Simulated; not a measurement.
Ra LXXXI, configuration [He] 2s2 2p4 (the NIST ground configuration). Method: scalar-relativistic Kohn-Sham, PBEsol, spin-polarised, spherical densities, finite nucleus; open shells are filled with parallel spins first (spin-orbit coupling, left out, can overturn this in heavy ions); Fermi nuclear charge, rms radius 5.7211 fm; computed with a radial shooting solver on a logarithmic mesh with Libxc functionals.

Normalised radial functions P(r) = r R(r), r in bohr:

```
   r/bohr * 1s up, o 3s up (the largest magnitude, 7.29, reaches the edge; | marks zero, & curves that meet)
 0.001487                             |  o         *
  0.00165                             |  o          *
 0.001831                             |  o           *
 0.002031                             |  o            *
 0.002272                             |  o             *
 0.002521                             |   o             *
 0.002797                             |   o              *
 0.003129                             |   o               *
 0.003472                             |   o                *
 0.003852                             |   o                 *
 0.004274                             |   o                  *
 0.004781                             |   o                   *
 0.005305                             |   o                    *
 0.005886                             |   o                     *
 0.006584                             |   o                     *
 0.007306                             |   o                      *
 0.008106                             |   o                      *
 0.008995                             |   o                      *
  0.01006                             |  o                       *
  0.01116                             |  o                      *
  0.01239                             | o                       *
  0.01385                             | o                      *
  0.01537                             |o                     *
  0.01706                             o                     *
  0.01893                            o|                   *
  0.02117                           o |                 *
  0.02349                          o  |               *
  0.02607                         o   |             *
  0.02916                        o    |          *
  0.03235                       o     |        *
   0.0359                      o      |       *
  0.03983                      o      |     *
  0.04455                      o      |   *
  0.04943                       o     |  *
  0.05485                        o    | *
  0.06135                          o  |*
  0.06808                            o|*
  0.07554                             * o
  0.08382                             *   o
  0.09375                             *      o
    0.104                             *        o
   0.1154                             *         o
   0.1291                             *          o
   0.1433                             *          o
    0.159                             *         o
   0.1764                             *        o
   0.1973                             *      o
   0.2189                             *     o
   0.2429                             *   o
   0.2717                             * o
   0.3015                             *o
   0.3345                             *o
   0.3712                             &
   0.4151                             &
   0.4606                             &
```

1s up: eigenvalue -113119 eV, 0 radial nodes, <r> = 0.0145 bohr, 90 % of the charge inside 0.0268 bohr. 3s up (empty): eigenvalue -11434.6 eV, 2 radial nodes at r = 0.0168, 0.0706 bohr, <r> = 0.143 bohr, 90 % of the charge inside 0.208 bohr.

The calculation behind this needed 0.08 s of wall time on one thread of Arm Neoverse V2. The host was shared with other jobs.
